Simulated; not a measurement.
A set of 12 reactions (group exchange), with CCSD(T)/CBS values in kJ/mol:

```tsv
reaction	ΔE
`B[Se]CC` + `BC1C[SiH2]1` → `BC1(B)C[SiH2]1` + `CC[SeH]`	55.2
`CC(C)CC(=O)O` + `CCc1ccccc1` → `CCc1cccc(C(=O)O)c1` + `CC(C)C`	-11.8
`O[SiH2][O][GeH3]` + `N[SiH3]` → `N[SiH2][GeH3]` + `O[SiH2]O`	21.3
`B[Se]CC` + `OC[SiH2]F` → `B[Se][SiH2]F` + `CCCO`	-80.9
`[SiH3]O[Si](Cl)(Cl)Cl` + `OC(O)(F)Cl` → `O[Si](Cl)(Cl)O[SiH3]` + `OC(F)(Cl)Cl`	18.6
`C=[N][GeH]1[CH2][O]1` + `OCS` → `[OH][GeH]1[CH2][O]1` + `C=NCS`	-56.7
`[SiH3][O][Cd][Cl]` + `F/C=C/Br` → `[SiH3][O][Cd][Br]` + `F/C=C/Cl`	-17.9
`CC#CCCCC` + `C#C` → `C#CCCCC` + `C#CC`	-3.6
`C[O][Ga]([F])[F]` + `C#CC[SeH]` → `[F][Ga]([F])[SeH]` + `C#CCOC`	-27.2
`N=[C]([AlH2])[SiH3]` + `C1=NC1` → `[SiH3]C1=NC1` + `N=[CH][AlH2]`	-26.7
`C=CB[SeH]` + `[OH][AlH]/[CH]=C/F` → `[OH][AlH][BH][SeH]` + `C=C/C=C\F`	68.6
`C[CH](N)[SbH2]` + `OBO` → `O[B](O)[SbH2]` + `CCN`	-13.9
```

Isolated molecules relaxed with PBE0-D4/def2-TZVP; ΔE leaves out vibrations. CCSD(T)/CBS is the MP2 limit (def2-TZVPP, def2-QZVPP) plus CCSD(T) − MP2 in def2-TZVPP, frozen cores. This one scheme is used for every species. Double bonds are as drawn, so ΔE can hold a change between cis and trans. DFT in def2-TZVPP. B3LYP here is the variant with VWN-RPA as its local correlation; programs differ in this. Elements past krypton have def2 core potentials. For Br, Cd, Ga, Ge, Sb, Se outer-core shells are correlated without core-valence functions, which leaves a few kJ/mol of doubt a bond. Scalar relativity is left out up to krypton. Each species was taken in one conformer, which may not be the lowest.

(1) Give the mean, mean absolute and largest difference (level minus CCSD(T)/CBS, kJ/mol) for: PBE-D4, r2SCAN-D4, PBE0-D4, B3LYP-D4, ωB97X-V, B2PLYP, PBE, r2SCAN, B3LYP, SCS-MP2/def2-TZVPP, CCSD/def2-TZVPP, CCSD(T)/def2-TZVPP, SCS-MP2/def2-QZVPP, MP2/CBS(def2). (Best estimate.)

The largest T1 diagnostic in the set is 0.015, for `C=[N][GeH]1[CH2][O]1` (customary mark 0.02).

CCSD(T)/CBS is a level of theory with its own doubt, and the functionals carry their triple-zeta basis error, so these figures describe this set and don't rank the functionals.

Results:

(1) The program gave:
| level | mean | mean absolute | largest |
| --- | --- | --- | --- |
| PBE-D4 | -1.7 | 5.7 | -17.0 |
| r2SCAN-D4 | -1.1 | 2.5 | -6.3 |
| PBE0-D4 | -2.5 | 4.6 | -12.1 |
| B3LYP-D4 | -0.2 | 2.0 | 5.8 |
| ωB97X-V | -0.4 | 2.6 | 6.0 |
| B2PLYP | 0.2 | 2.3 | 5.9 |
| PBE | -2.4 | 6.1 | -17.3 |
| r2SCAN | -1.3 | 2.6 | -6.4 |
| B3LYP | -1.3 | 2.9 | -6.5 |
| SCS-MP2/def2-TZVPP | 2.4 | 4.7 | 15.4 |
| CCSD/def2-TZVPP | 0.8 | 2.6 | 6.7 |
| CCSD(T)/def2-TZVPP | 1.3 | 1.9 | 5.0 |
| SCS-MP2/def2-QZVPP | 1.9 | 4.4 | 13.6 |
| MP2/CBS(def2) | 0.9 | 3.0 | 7.8 |

Wall-clock times of runs on species here (4 to 21 atoms): PBE-D4/def2-TZVPP single point (47 runs), 0.4 to 9 s each on 2 to 4 threads, plus one NVIDIA H100 GPU for 7 of the runs; r2SCAN-D4/def2-TZVPP single point (47 runs), 0.65 to 15 s each on 2 to 4 threads, plus one NVIDIA H100 GPU for 7 of the runs; MP2/def2-QZVPP single point (42 runs), 3.2 to 46 s each on 2 to 4 threads, plus one NVIDIA H100 GPU for 7 of the runs; PBE0-D4/def2-TZVP vibrational analysis (34 runs), 6 s to 5.2 min each on 2 to 4 threads, plus one NVIDIA H100 GPU for one of the runs. They ran on various AMD EPYC, Arm Neoverse and Intel Xeon processors (where recorded). Some hosts and some GPUs were shared, so the times are rough. The program was a development build.
